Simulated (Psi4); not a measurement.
HCl3OZr, triplet, at a GFN2-xTB geometry (such geometries of metal compounds can be far from the true shape) (the multiplicity is a formal guess) (all electrons, no relativity), with bond 2-1 at 2.2 times its length.

Input for Psi4:
```
memory 2 GB

molecule mol {
0 3
  Zr   -0.327492    0.364466   -0.052219
  Cl    3.873751    2.609321   -1.659962
  Cl    0.419074   -0.999974    1.748496
  Cl   -0.122131   -1.861194   -0.868246
  O    -2.010622    1.102674    0.052934
  H    -2.760144    1.697322    0.012243
}

set basis 3-21g
set reference uhf
set scf_type pk
set stability_analysis check

energy('scf')
print_variables()
```

What nuclear repulsion energy does HF/3-21G run with Psi4 give?

639.4257 Eh

What number of basis functions does HF/3-21G give?

89

What is the computed <S^2> (HF/3-21G)?

2.004

What is the computed total energy (HF/3-21G)?

-4969.2834 Eh

Estimate the dipole moment that HF/3-21G returns for this input.

9.83 D

These values belong to the state on which the SCF converged, which isn't shown to be the lowest.
